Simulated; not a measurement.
Reactions of CH₅FSeSi (`C[SiH](F)[SeH]`).

Computed with an electronic-structure code on PBE0-D4/def2-TZVP structures; ΔE is electronic, products minus reactants. CCSD(T)/CBS adds triple-zeta CCSD(T) − MP2 to the extrapolated MP2 energy (def2 sets, frozen cores). This one scheme is used for every species, atoms too. Functionals use def2-TZVPP. Open shells (•) are unrestricted, without spin–orbit coupling. Spin–orbit coupling would lower the free atoms: a little for F. Bonds to Ge, Se are less sure, by a few kJ/mol each and by 10 to 20 or more in all where they break to atoms, as the def2 sets lack core-valence functions. Scalar relativity is left out up to krypton. Each species was taken in one conformer, which may not be the lowest.

```json
{"reaction": "`C[SiH](F)[SeH]` + H₂ → H₂Se + `C[SiH2]F`", "CCSD(T)/CBS(def2) (eV)": "0.54"}
{"reaction": "`C[SiH](F)[SeH]` + H₂O → `C[SiH](O)F` + H₂Se", "CCSD(T)/CBS(def2) (eV)": "?"}
{"reaction": "`C[SiH](F)[SeH]` + PH₃ → `C[SiH](F)P` + H₂Se", "CCSD(T)/CBS(def2) (eV)": "0.53"}
{"reaction": "`C[SiH](F)[SeH]` + CH₃OH → `CO[SiH](F)[SeH]` + CH₄", "CCSD(T)/CBS(def2) (eV)": "-1.11"}
{"reaction": "`C[SiH](F)[SeH]` + `C[O][GeH]([F])[Cl]` → `C[O][Ge]([F])([Cl])[SeH]` + `C[SiH2]F`", "CCSD(T)/CBS(def2) (eV)": "0.06"}
{"reaction": "`C[SiH](F)[SeH]` + H–F → `C[SiH](F)F` + H₂Se", "CCSD(T)/CBS(def2) (eV)": "?"}
{"reaction": "`C[SiH](F)[SeH]` + `F[SiH2]F` → `F[SiH](F)[SeH]` + `C[SiH2]F`", "CCSD(T)/CBS(def2) (eV)": "0.09"}
{"reaction": "`C[SiH](F)[SeH]` + F• → `C[Si](F)[SeH]`• + H–F", "CCSD(T)/CBS(def2) (eV)": "-1.91"}
{"reaction": "`C[SiH](F)[SeH]` + `N=C=O` → `C[SiH](F)N=C=O` + H₂Se", "CCSD(T)/CBS(def2) (eV)": "-0.39"}
{"reaction": "`C[SiH](F)[SeH]` + `[SiH3]P` → `P[SiH2][SeH]` + `C[SiH2]F`", "CCSD(T)/CBS(def2) (eV)": "?"}
```

Q: Fill in the missing values. (Best estimate.)

A: Computed: `C[SiH](F)[SeH]` + H₂O → `C[SiH](O)F` + H₂Se: -0.43 eV; `C[SiH](F)[SeH]` + H–F → `C[SiH](F)F` + H₂Se: -0.89 eV; `C[SiH](F)[SeH]` + `[SiH3]P` → `P[SiH2][SeH]` + `C[SiH2]F`: +0.06 eV.

Largest T1 diagnostic: 0.018, for `N=C=O`.

Wall-clock times of runs on species here (2 to 10 atoms): PBE0-D4/def2-TZVPP single point (22 runs), 0.05 to 6.5 s each on 2 to 4 threads, plus one NVIDIA H100 GPU for one of the runs; PBE0-D4/def2-TZVP vibrational analysis (21 runs), 0.15 s to 2.9 min each on 2 to 4 threads, plus one NVIDIA H100 GPU for one of the runs. They ran on various AMD EPYC, Arm Neoverse and Intel Xeon processors (where recorded). Some hosts and some GPUs were shared, and the program was a development build.
